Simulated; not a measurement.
Reactions of `CC(Cl)C=N`.

Gas-phase electronic energies from the program, PBE0-D4/def2-TZVP geometries. CBS: MP2 limit from def2 TZ/QZ plus the TZ coupled-cluster correction, frozen cores. This one scheme is used for every species. Functionals use def2-TZVPP. For Se outer-core shells are correlated without core-valence functions, which leaves a few kJ/mol of doubt a bond. Scalar relativity is left out up to krypton. One conformer a species, not always the lowest.

| reaction | CCSD/CBS(def2) (kJ/mol) | HF/CBS(def2) (kJ/mol) | ωB97M-V (kJ/mol) | PBE-D4 (kJ/mol) |
| --- | --- | --- | --- | --- |
| `CC(Cl)C=N` + H₂S → `N=CS` + `CCCl` | 8 | 6 | 6 | -7 |
| `CC(Cl)C=N` + `NB(O)O` → `COB(N)O` + `N=CCCl` | 65 | 56 | 62 | 58 |
| `CC(Cl)C=N` + BH₃ → `BC(C)C=N` + HCl | -56 | -48 | -57 | -61 |
| `CC(Cl)C=N` + `[AlH2][SeH]` → `C[Se][AlH2]` + `N=CCCl` | 26 | 28 | 25 | 18 |
| `CC(Cl)C=N` + `C/N=C/O` → `CN=C(O)C=N` + `CCCl` | 3 | 4 | 4 | 0 |

(1) Give the CCSD(T)/CBS values in the same order. (Best estimate.)

Largest T1 diagnostic: 0.014, for `N=CS`.

Results:

(1) Computed: 7, 66, -56, 25, 2 kJ/mol.

Wall times of runs on species here (2 to 13 atoms): PBE-D4/def2-TZVPP single point (14 runs), 0.2 to 2.7 s each; PBE0-D4/def2-TZVP vibrational analysis (10 runs), 1.5 s to 2.7 min each. They ran on 2 to 4 threads of various AMD EPYC, Arm Neoverse and Intel Xeon processors (where recorded). Some hosts were shared with other jobs. The program was a development build.
